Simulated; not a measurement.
Z-matrix (Å, degrees):
```
Ge
F 1 1.712
C 1 1.875 2 123.1
O 1 1.745 2 104.3 3 175.2
O 1 1.793 2 116.1 3 -54.4
H 3 1.089 1 121.3 2 159.6
H 3 1.089 1 119.7 2 7.6
H 4 0.963 1 111.3 2 154.3
```

Charge 0, multiplicity 1.

**Question.** List the PBE/def2-TZVPP orbital energies in eV (the Gaussian-basis code of the program). (Best estimate.)

**Answer.** The program gave: Occupied: -10805.95, -1339.16, -1192.61, -1192.58, -1192.55, -659.90, -511.23, -510.37, -270.95, -163.95, -115.44, -115.41, -115.32, -31.76, -31.42, -31.33, -31.20, -31.18, -28.77, -25.53, -24.93, -16.34, -14.40, -12.37, -11.71, -11.10, -10.46, -10.03, -9.85, -9.19, -8.55, -6.77, -6.36. Lowest empty: -2.34, -0.13, 0.16, 1.06, 1.10, 1.84, 2.27, 3.56.
